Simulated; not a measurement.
Values are calculated unless marked as measured or tabulated.
Rn3+, 83 electrons, occupied as [Xe] 4f14 5d10 6p(up 2, down 2) 6s(up 0.75, down 0.25) (fractional occupations, a model configuration).

Code: a radial shooting solver on a logarithmic mesh with Libxc functionals. Model: scalar-relativistic Kohn-Sham, PBE, spin-polarised, spherical densities, point nucleus.

Energy parts (eV):
| part | energy |
|---|---|
| total | -640929.41 |
| kinetic | 735616.35 |
| electron-nucleus | -1605968.74 |
| Hartree | 240809.60 |
| exchange-correlation | -11386.62 |

Orbitals (lengths in bohr, moments of r in powers of bohr; <r^-3> diverges for s and p1/2):
| orbital | occ. | eigenvalue (eV) | <r^-3> | <1/r> | <r^2> |
|---|---|---|---|---|---|
| 1s up | 1 | -98686.55 | - | 109.5 | 0.0003147 |
| 1s down | 1 | -98686.53 | - | 109.5 | 0.0003147 |
| 2s up | 1 | -17997.51 | - | 25.75 | 0.004747 |
| 2s down | 1 | -17997.50 | - | 25.75 | 0.004747 |
| 2p up | 3 | -15258.87 | 35870 | 22.18 | 0.004119 |
| 2p down | 3 | -15258.86 | 35870 | 22.18 | 0.004119 |
| 3s up | 1 | -4439.126 | - | 9.526 | 0.03045 |
| 3s down | 1 | -4439.112 | - | 9.526 | 0.03045 |
| 3p up | 3 | -3665.105 | 8476 | 8.506 | 0.03196 |
| 3p down | 3 | -3665.090 | 8476 | 8.506 | 0.03196 |
| 3d up | 5 | -2925.456 | 995.1 | 7.949 | 0.02652 |
| 3d down | 5 | -2925.443 | 995.1 | 7.949 | 0.02652 |
| 4s up | 1 | -1083.739 | - | 4.126 | 0.1434 |
| 4s down | 1 | -1083.716 | - | 4.126 | 0.1434 |
| 4p up | 3 | -830.4261 | 2143 | 3.680 | 0.1654 |
| 4p down | 3 | -830.4002 | 2143 | 3.680 | 0.1654 |
| 4d up | 5 | -552.7121 | 225.4 | 3.318 | 0.1832 |
| 4d down | 5 | -552.6824 | 225.5 | 3.318 | 0.1831 |
| 4f up | 7 | -250.0414 | 48.00 | 2.951 | 0.1962 |
| 4f down | 7 | -250.0097 | 48.00 | 2.952 | 0.1961 |
| 5s up | 1 | -234.8088 | - | 1.792 | 0.6601 |
| 5s down | 1 | -234.7533 | - | 1.792 | 0.6599 |
| 5p up | 3 | -160.8630 | 447.0 | 1.545 | 0.8496 |
| 5p down | 3 | -160.7902 | 447.2 | 1.545 | 0.8487 |
| 5d up | 5 | -79.0484 | 34.94 | 1.229 | 1.300 |
| 5d down | 5 | -78.8843 | 35.06 | 1.231 | 1.296 |
| 6s up | 0.75 | -52.1832 | - | 0.7352 | 3.469 |
| 6s down | 0.25 | -51.7431 | - | 0.7347 | 3.478 |
| 6p up | 2 | -35.5612 | 67.54 | 0.5960 | 5.113 |
| 6p down | 2 | -35.1873 | 66.78 | 0.5935 | 5.154 |

The highest occupied level is 6p down at -35.187 eV. Summed over all electrons, <r^2> = 49.81 bohr^2, which gives a Langevin (diamagnetic) susceptibility term of -39.4 x 10^-6 cm^3/mol.

Cost: the run behind this took 0.38 s of wall time on one thread (processor not recorded).
